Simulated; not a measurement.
`C[N]([SiH3])[InH2]` + `NCF` → `N[CH](F)[InH2]` + `CN[SiH3]`  (formal exchange of groups at the In–N bond)

Computed with an electronic-structure code on PBE0-D4/def2-TZVP structures; ΔE is electronic, products minus reactants. CCSD(T)/CBS is the MP2 limit (def2-TZVPP, def2-QZVPP) plus CCSD(T) − MP2 in def2-TZVPP, frozen cores. DFT in def2-TZVPP. Elements past krypton have def2 core potentials. For In outer-core shells are correlated without core-valence functions, which leaves a few kJ/mol of doubt a bond. Each species was taken in one conformer, which may not be the lowest.

| species | r2SCANh energy (Eh) |
| --- | --- |
| `C[N]([SiH3])[InH2]` | -577.29922 |
| `NCF` | -195.08295 |
| `N[CH](F)[InH2]` | -385.83310 |
| `CN[SiH3]` | -386.52199 |

(1) Work out ΔE.

Largest T1 diagnostic among the species: 0.015.

## Answers

(1) ΔE = (-385.83310) + (-386.52199) − (-577.29922) − (-195.08295) = 0.02708 Eh = +17.0 kcal/mol. CCSD(T)/CBS gives +19.7 kcal/mol.

In def2-TZVPP, CCSD(T) changes the Hartree–Fock value by +1.7 kcal/mol (the triples alone add +0.5 kcal/mol) and MP2 changes it by +3.0 kcal/mol. From PBE to PBE0 (25 % exact exchange), in def2-TZVPP and without D4, ΔE moves by +0.8 kcal/mol.

Wall times of runs on species here (7 to 12 atoms): PBE0-D4/def2-TZVPP single point (4 runs), 1.1 to 5.5 s each; PBE0-D4/def2-TZVP vibrational analysis (4 runs), 32 s to 4 min each. They ran on 2 to 4 threads of Arm Neoverse V1 or Arm Neoverse V2 (where recorded). Some hosts were shared, so the times are rough. The program was a development build.
